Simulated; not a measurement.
All-electron atom: N III in [He] 2s2 2p1. Calculated with a radial shooting solver on a logarithmic mesh with Libxc functionals: non-relativistic Kohn-Sham, SCAN, spin-polarised, spherical densities, point nucleus; open shells are filled with parallel spins first; meta-GGA in the generalised Kohn-Sham scheme.

Unscreened Slater integrals over Kohn-Sham orbitals (hartree). They are taken over the spin-up orbitals.

| integral | value |
|---|---|
| F0(2p,2p) | 0.80892 |
| F2(2p,2p) | 0.37798 |
| F0(2p,2s) | 0.78984 |
| G1(2p,2s) | 0.48413 |
| F0(2p,1s) | 1.1284 |
| G1(2p,1s) | 0.13504 |
| F0(2s,2s) | 0.77856 |
| F0(2s,1s) | 1.0929 |
| G0(2s,1s) | 0.087299 |
| F0(1s,1s) | 4.1121 |

Derived for the open shells (J is the average intra-shell exchange parameter used in DFT+U). 2p: J = F2/5 = 0.07560 hartree.

Cost: the calculation behind this took 0.23 s of wall time on one thread (processor not recorded).
